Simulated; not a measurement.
Exchange energies: the exact (Fock) value of the Kohn-Sham orbitals and density-functional approximations, in hartree. Species: Ti7+ [Ne] 3s2 3p3; Zn2+ [Ar] 3d10; In+ [Kr] 4d10 5s2; Rn [Rn]; Sg6+ [Rn] 5f14. Calculated with a radial shooting solver on a logarithmic mesh with Libxc functionals: non-relativistic Kohn-Sham, PBE, spin-polarised, spherical densities, point nucleus. Every spin shell is full or empty, so the densities are truly spherical. Functionals are evaluated on that one density, not self-consistently.

\begin{tabular}{lrrrrr}
functional & Ti7+ & Zn2+ & In+ & Rn & Sg6+ \\ \hline
exact & -37.4748 & -69.1549 & -153.542 & -387.363 & -542.575 \\
LDA & -34.647 & -65.168 & -146.06 & -372.95 & -524.40 \\
B88 & -37.474 & -69.372 & -153.61 & -387.44 & -542.86 \\
PBE & -37.269 & -69.029 & -152.92 & -385.89 & -540.79 \\
PBEsol & -36.225 & -67.452 & -150.07 & -380.44 & -533.88 \\
revPBE & -37.414 & -69.189 & -153.14 & -386.20 & -541.17 \\
WC & -36.914 & -68.584 & -152.24 & -384.88 & -539.58 \\
EV93 & -37.836 & -69.475 & -153.15 & -385.12 & -539.50 \\
TPSS & -37.529 & -69.312 & -153.15 & -385.49 & -539.92 \\
MVS & -37.376 & -69.276 & -153.67 & -387.52 & -542.74 \\
\end{tabular}

Time and hardware: 5 timed runs behind this took 0.13 to 0.35 s of wall time each (median 0.24 s), on one thread (processor not recorded).
